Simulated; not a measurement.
Total energies of Cr(tmeda)(hfac)2 (C₁₆H₁₈CrF₁₂N₂O₄) from the program at BLYP-D4/def2-SVP, gas phase (1 Eh = 27.2114 eV = 2625.5 kJ/mol). The reference geometry is relaxed at r2SCAN-D4/def2-SVP.

| state | geometry | energy (Eh) |
| --- | --- | --- |
| charge 0 quintet | reference | -3271.62604 |
| charge 1 quartet | reference | -3271.43199 |
| charge -1 sextet | reference | -3271.65913 |

Single mean-field runs in def2-SVP are fitted with def2-universal-jkfit.

Other spin states of the ions weren't run at this level and may lie lower.

Task: Work out the vertical ionisation energy to the quartet.

Result: E(charge 1 quartet) − E(charge 0 quintet) = -3271.43199 − (-3271.62604) = 0.19405 Eh = 5.28 eV. For comparison, −ε of the highest occupied level of the spin that leaves is 3.10 eV at this level, 2.18 eV less.

Task: Work out the vertical electron affinity, to the sextet.

Result: E(charge 0 quintet) − E(charge -1 sextet) = -3271.62604 − (-3271.65913) = 0.03309 Eh = 0.90 eV. The basis lacks diffuse functions, which makes affinities too small.

Task: Give the fundamental gap IE − EA, the Mulliken electronegativity (IE + EA)/2 and the hardness (IE − EA)/2.

Result: From the values in Eh: IE − EA = 0.19405 − 0.03309 = 0.16096 Eh = 4.38 eV; (IE + EA)/2 = 3.09 eV; (IE − EA)/2 = 2.19 eV.

At BLYP-D4/def2-SVP an occupied level of the charge -1 sextet lies above an empty one of the other spin, so a lower spin may lie lower. At BLYP-D4/def2-SVP the highest occupied level of the charge -1 sextet lies above zero (up to 1.40 eV). By energy differences its removal costs 0.90 eV (vertical, to the charge 0 quintet, at BLYP-D4/def2-SVP), but a triplet of that charge lies lower, at 0.34 eV.  At BLYP-D4/def2-SVP the lowest empty level of the quintet has β spin (-3.17 eV), and filling it gives a quartet, which wasn't run; the affinity to the sextet shown is then probably not the largest one. The singlet lies 0.45 eV above the quintet at this level but is left out (at the level of its geometry, restricted singlet whose occupied levels cross empty ones at other levels, untested at these). The triplet lies 0.57 eV below the quintet at this level but is left out (at the level of its geometry, ⟨S²⟩ 2.58, where a pure state has 2.00).

Time and hardware: 3 timed runs behind this (BLYP-D4/def2-SVP single point; inputs of 53 atoms) needed 7 to 11 s of wall time each, on one NVIDIA H100 GPU, with 2 threads of AMD EPYC 7R13. Launch command: `dft run in.yaml --threads 2 --pin off --events-out ev --progress --plain --max-ram 22528MiB --backend cuda --devices 0, --max-vram 18GiB`. The hosts and some GPUs were shared with other jobs. The program was a development build.
